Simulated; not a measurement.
Q: The mean radii <r> (bohr) of the occupied orbitals of an atom or ion are listed with their occupations. Calculated with a radial shooting solver on a logarithmic mesh with Libxc functionals: non-relativistic Kohn-Sham, PBE, spin-polarised, spherical densities, point nucleus.

| orbital | occ. | <r> |
|---|---|---|
| 1s down | 1 | 0.01699 |
| 1s up | 1 | 0.01699 |
| 2s up | 1 | 0.07120 |
| 2s down | 1 | 0.07120 |
| 2p up | 3 | 0.06006 |
| 2p down | 3 | 0.06006 |
| 3s up | 1 | 0.1775 |
| 3s down | 1 | 0.1774 |
| 3p up | 3 | 0.1684 |
| 3p down | 3 | 0.1684 |
| 3d up | 5 | 0.1461 |
| 3d down | 5 | 0.1460 |
| 4s up | 1 | 0.3740 |
| 4s down | 1 | 0.3742 |
| 4p up | 3 | 0.3728 |
| 4p down | 3 | 0.3731 |
| 4d up | 5 | 0.3672 |
| 4d down | 5 | 0.3675 |
| 4f up | 7 | 0.3485 |
| 4f down | 5 | 0.3489 |

Name the element and its charge. Open shells, if any, are filled with parallel spins first.

A: Z = 89, actinium, charge +31: Ac31+ in [Kr] 4d10 4f12. The 1s radius gives Z: for a bare nucleus <r> = 1.5/Z, 0.01685 bohr for Z = 89, and screening makes it slightly larger (0.01699 here). The occupations add up to 58, and the charge is Z minus that.

Timing: the calculation behind this took 0.15 s of wall time on one thread (processor not recorded).
